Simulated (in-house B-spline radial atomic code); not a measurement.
Removal energies of one electron outside the [Ar] 3d10 core along the 29-electron series, with the parts due to correlation (partial-wave tail included) and to Breit and QED terms, both contained in the total; recoil is left out. Computed with an all-electron radial atomic-structure program (B-spline basis): frozen-core Dirac-Hartree-Fock with a screened correlation potential.

```
  ion   Z  removal energy of 5p3/2 (eV)  correlation part of 5p3/2 (eV)  Breit and QED part of 5p3/2 (eV)  removal energy of 4d3/2 (eV)  correlation part of 4d3/2 (eV)  Breit and QED part of 4d3/2 (eV)
Pt49+  78                       1584.54                         0.94653                           -1.1138                       2424.87                          2.0398                           -1.6136
Au50+  79                       1645.55                         0.95334                           -1.1751                       2519.37                          2.0534                           -1.7084
Hg51+  80                       1707.73                         0.96012                           -1.2387                       2615.72                          2.0666                           -1.8068
Tl52+  81                        1771.1                         0.96686                           -1.3045                       2713.92                          2.0797                            -1.909
Pb53+  82                       1835.65                         0.97333                           -1.3726                       2813.98                          2.0925                           -2.0151
Bi54+  83                       1901.39                         0.97971                            -1.443                        2915.9                          2.1052                           -2.1249
Po55+  84                       1968.32                         0.98603                           -1.5158                       3019.69                          2.1178                           -2.2388
At56+  85                       2036.44                         0.99228                           -1.5911                       3125.36                          2.1301                           -2.3567
Rn57+  86                       2105.76                         0.99856                           -1.6689                       3232.91                          2.1424                           -2.4787
Fr58+  87                       2176.28                          1.0048                           -1.7491                       3342.34                          2.1545                           -2.6048
Ra59+  88                       2248.01                          1.0108                           -1.8319                       3453.67                          2.1664                           -2.7351
Ac60+  89                       2320.94                          1.0169                           -1.9173                       3566.89                          2.1784                           -2.8699
Th61+  90                       2395.08                          1.0229                           -2.0054                       3682.02                          2.1902                           -3.0092
Pa62+  91                       2470.44                          1.0289                           -2.0961                       3799.06                          2.2019                           -3.1526
 U63+  92                       2547.01                          1.0347                           -2.1896                       3918.02                          2.2136                           -3.3008
```

Run times: 15 timed runs behind this took 42 s to 1.9 min of wall time each (median 72 s), on one thread (processor not recorded).
